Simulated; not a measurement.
B(Cl)2(Et) (C₂H₅BCl₂), SMILES CCB(Cl)Cl.

Geometry optimised at PBE0-D3(BJ)/def2-SVP. The values are those of a single conformer.

Two levels are set side by side: PBE/def2-SVPD and PBE0/def2-SVPD. Energy differences of separate SCF runs at the same geometry; the states with an electron removed or added have multiplicity 2 and 2. Differences are taken from unrounded values.

```json
[
 {"quantity": "vertical ionisation energy (eV)", "PBE0": "11.00", "PBE": "10.49", "PBE minus PBE0": "-0.51"},
 {"quantity": "vertical singlet–triplet gap (eV)", "PBE0": "5.58", "PBE": "5.20", "PBE minus PBE0": "-0.39"}
]
```
